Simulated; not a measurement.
Consider the ligand exchange at the Si–Te bond: `O[Si](F)(Cl)[TeH]` + CH₃NH₂ → `CN[Si](O)(F)Cl` + H₂Te.

Isolated molecules relaxed with PBE0-D4/def2-TZVP; ΔE leaves out vibrations. CBS: MP2 limit from def2 TZ/QZ plus the TZ coupled-cluster correction, frozen cores. DFT in def2-TZVPP. Elements past krypton have def2 core potentials. For Te outer-core shells are correlated without core-valence functions, which leaves a few kJ/mol of doubt a bond. Each species was taken in one conformer, which may not be the lowest.

CCSD(T)/CBS gives -0.24 eV.

Another level gave -0.24 eV. Which?
A. CCSD/def2-TZVPP
B. r2SCAN/def2-TZVPP
C. B2PLYP/def2-TZVPP
D. PBE0-D4/def2-TZVPP

B. r2SCAN -0.24, B2PLYP -0.28, PBE0-D4 -0.19, CCSD/def2-TZVPP -0.36 eV.

Largest T1 diagnostic among the species: 0.011.

In def2-TZVPP, CCSD(T) changes the Hartree–Fock value by +0.09 eV (the triples alone add +0.03 eV) and MP2 changes it by +0.17 eV. From PBE to PBE0 (25 % exact exchange), in def2-TZVPP and without D4, ΔE moves by −0.06 eV.

CCSD(T)/CBS has its own doubt, a few kJ/mol and more with outer-core shells, so smaller differences from it don't rank the levels.

Wall-clock times of runs on species here (3 to 11 atoms): PBE0-D4/def2-TZVPP single point (4 runs), 0.25 to 5.5 s each; CCSD(T)/def2-TZVPP single point (4 runs), 0.75 s to 4.9 min each. They ran on 2 to 4 threads of Arm Neoverse V2 or Intel Xeon Platinum 8175M (where recorded). Some hosts were shared, so the times are rough. The program was a development build.
